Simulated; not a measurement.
Reactions of H6NOSbSi (`N[SiH](O)[SbH2]`).

Computed with an electronic-structure code on PBE0-D4/def2-TZVP structures; ΔE is electronic, products minus reactants. CCSD(T)/CBS adds triple-zeta CCSD(T) − MP2 to the extrapolated MP2 energy (def2 sets, frozen cores). This one scheme is used for every species. Functionals use def2-TZVPP. No spin–orbit coupling; open shells (•) take unrestricted orbitals. Elements past krypton have def2 core potentials. For Br, Sb outer-core shells are correlated without core-valence functions, which leaves a few kJ/mol of doubt a bond. Scalar relativity is left out up to krypton. One conformer a species, not always the lowest.

```
                                                                         reaction  PBE-D4 (kcal/mol)  MP2/CBS(def2) (kcal/mol)  ωB97M-V (kcal/mol)  CCSD(T)/CBS(def2) (kcal/mol)
`N[SiH](O)[SbH2]` + `C[SiH2][SiH](C)Cl` → `C[SiH2][SiH](N)O` + `C[SiH](Cl)[SbH2]`                0.5                       0.2                 0.5                           0.3
                                       `N[SiH](O)[SbH2]` → `[SbH2]`• + `N[SiH]O`•               61.2                      67.3                62.7                          65.2
                               `N[SiH](O)[SbH2]` + HBr → `N[SiH](O)Br` + `[SbH3]`              -17.4                     -19.4               -20.8                         -19.3
             `N[SiH](O)[SbH2]` + `N[SiH](O)O` → `N[SiH](O)[Si](N)(O)O` + `[SbH3]`                7.0                      12.7                 8.9                          10.2
                   `N[SiH](O)[SbH2]` + `CC(N)S` → `C[CH](N)[SbH2]` + `N[SiH](O)S`              -11.9                     -13.9               -12.5                         -13.1
         `N[SiH](O)[SbH2]` + `NC([SiH3])S` → `[SiH3][CH](S)[SbH2]` + `N[SiH](N)O`              -19.5                     -27.6               -23.8                         -25.6
           `N[SiH](O)[SbH2]` + `N[SiH](O)F` → `N[Si@H](F)O[Si@@H](N)O` + `[SbH3]`              -22.0                     -24.9               -27.8                         -26.3
                `N[SiH](O)[SbH2]` + `CCB(F)F` → `FB(F)[CH2][SbH2]` + `C[SiH](N)O`               -2.5                      -5.1                -4.5                          -4.6
               `N[SiH](O)[SbH2]` + `N=C(O)BN` → `N[BH][SbH2]` + `N=C(O)[SiH](N)O`                9.7                       9.0                 8.3                           8.8
                                        `N[SiH](O)[SbH2]` → `[OH][SbH][NH][SiH3]`               29.7                      28.5                29.8                          28.4
```

Largest T1 diagnostic: 0.014, for `N=C(O)BN`.

Wall-clock times of runs on species here (2 to 15 atoms): PBE-D4/def2-TZVPP single point (26 runs), 0.4 to 13 s each on 2 to 4 threads, plus one NVIDIA H100 GPU for 3 of the runs; B97M-V/def2-TZVPP single point (18 runs), 1.4 to 75 s each on 2 to 4 threads; PBE0-D4/def2-TZVP relaxation (26 runs), 1.9 to 73 s each on 2 to 4 threads, plus one NVIDIA H100 GPU for 3 of the runs; CCSD(T)/def2-TZVPP single point (26 runs), 0.89 s to 9.9 min each on 2 to 4 threads, plus one NVIDIA H100 GPU for 5 of the runs. They ran on various AMD EPYC, Arm Neoverse and Intel Xeon processors (where recorded). Some hosts and some GPUs were shared with other jobs. The program was a development build.
